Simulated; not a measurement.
Consider the ligand exchange at the Si–C bond: `C[SiH2]C` + `BN[SiH3]` → `BN([SiH3])[SiH2]C` + CH₄.

Gas-phase electronic energies from the program, PBE0-D4/def2-TZVP geometries. CCSD(T)/CBS is the MP2 limit (def2-TZVPP, def2-QZVPP) plus CCSD(T) − MP2 in def2-TZVPP, frozen cores. This one scheme is used for every species. DFT in def2-TZVPP. HSE06 is defined as in plane-wave codes. One conformer a species, not always the lowest.

(1) Is it downhill or uphill in electronic energy at CCSD(T)/CBS, and by how much? (An estimate is asked.)

(2) What do these levels give: PBE, r2SCAN0, HSE06, LC-ωPBE, RPA@PBE/def2-TZVPP, MP2/def2-QZVPP? (Estimate.)

Largest T1 diagnostic among the species: 0.012.

Results:

(1) The program gave: Downhill: ΔE = -13.4 kcal/mol.

(2) Computed: PBE -9.7, r2SCAN0 -12.1, HSE06 -10.4, LC-ωPBE -10.7, RPA@PBE/def2-TZVPP -13.2, MP2/def2-QZVPP -14.2 kcal/mol.

Leaving LDA and LC-ωPBE aside and taking each functional with its dispersion term where it has one, the values, not all of them listed here, spread over 2.8 kcal/mol, from BHLYP-D4 to PBE-D4. LDA lies −1.4 kcal/mol from PBE without D4. The D4 term adds −2.7 kcal/mol with B3LYP and −1.6 kcal/mol with PBE0; it sums over pairs of atoms, weighted by their polarisabilities, and B3LYP, whose exchange is more repulsive, gets the larger term.

B3LYP here is the variant with VWN-RPA as its local correlation; programs differ in this.

Wall-clock times of runs on species here: PBE0-D4/def2-TZVP vibrational analysis (4 runs), 1.7 to 90 s each. They ran on 2 to 4 threads of AMD EPYC 7R13 or Arm Neoverse V2 (where recorded), plus one NVIDIA H100 GPU for one of the runs. Some shared hosts and GPUs; development build.
